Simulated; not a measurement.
`CC1(F)CC1` and `BC1(F)CC1` differ in one atom or group.

PBE0-D4/def2-TZVP geometries, multiplicity 1.

| property | `CC1(F)CC1` |
| --- | --- |
| HOMO–LUMO gap (PBE/def2-TZVPP) / eV | 6.96 |
| HOMO energy (PBE0/def2-TZVPP) / eV | -7.86 |
| size of the dipole moment (ωB97M-V/def2-TZVPP) / D | 1.72 |
| LUMO energy (B3LYP/def2-TZVPP) / eV | 1.01 |
| HOMO energy (B3LYP/def2-TZVPP) / eV | -7.66 |
| LUMO energy (PBE/def2-TZVPP) / eV | 0.52 |

Question: Give the same properties after the change, and the shifts. (Estimate.)

Answer: the program gave:
| property | `BC1(F)CC1` | shift |
| --- | --- | --- |
| HOMO–LUMO gap (PBE/def2-TZVPP) / eV | 4.52 | -2.44 |
| HOMO energy (PBE0/def2-TZVPP) / eV | -8.31 | -0.45 |
| size of the dipole moment (ωB97M-V/def2-TZVPP) / D | 1.87 | 0.15 |
| LUMO energy (B3LYP/def2-TZVPP) / eV | -1.69 | -2.70 |
| HOMO energy (B3LYP/def2-TZVPP) / eV | -8.08 | -0.42 |
| LUMO energy (PBE/def2-TZVPP) / eV | -2.43 | -2.95 |

With PBE0 the HOMO falls by 0.45 eV and the LUMO falls by 2.81 eV, so the gap narrows by about 2.36 eV. PBE moves the HOMO by -0.51 eV and ωB97M-V by -0.41 eV. The zero-point energy changes by -45.5 kJ/mol with -3 modes. Dipoles are sizes alone; their direction can turn.

Positive LUMOs are unbound, so they and the gaps depend on the basis.

B3LYP here is the variant with VWN-RPA as its local correlation; programs differ in this.

Wall times of runs on species here (11 to 12 atoms): PBE0-D4/def2-TZVPP single point (2 runs), 0.9 to 2 s each; B97M-V/def2-TZVPP single point (2 runs), 2.5 to 6 s each; PBE0-D4/def2-TZVP relaxation (2 runs), 4.9 to 20 s each; PBE0-D4/def2-TZVP vibrational analysis (2 runs), 63 s to 1.8 min each. They ran on 4 threads of AMD EPYC 9R45 or Arm Neoverse V2. The hosts were shared, so the times are rough. The program was a development build.
